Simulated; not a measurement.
The numbers below are computed, except where a source is named.
These are the eigenvalues of the occupied orbitals of an atom or ion with whole-number occupations (Ry). Level of theory: scalar-relativistic Kohn-Sham, PBE, spin-unpolarised, spherical densities, point nucleus (a radial shooting solver on a logarithmic mesh with Libxc functionals).

1s: -11636.08
2s: -2286.558
2p: -1793.986
3s: -599.0092
3p: -466.1439
3d: -373.9931
4s: -163.2546
4p: -120.1926
4d: -85.06652
4f: -50.47756
5s: -38.67285
5p: -24.72246
5d: -12.45217
6s: -5.70704
6p: -2.45343
5f: -1.28283
7s: -0.43133
6d: -0.15654

Which element is it, and in what charge state? The configuration may be excited.

Answer. Z = 104, rutherfordium, charge 0: Rf in [Rn] 5f14 6d2 7s2. The list shows which subshells hold electrons but not how many an open one holds; the 1s level, -5818 hartree, gives Z - s = 107.9 by -(Z - s)^2/2, which with screening and relativity narrows Z to a few neighbours, and the depths of the outer levels then fix element, charge and occupations together.

The calculation behind this took 0.19 s of wall time on one thread (processor not recorded).
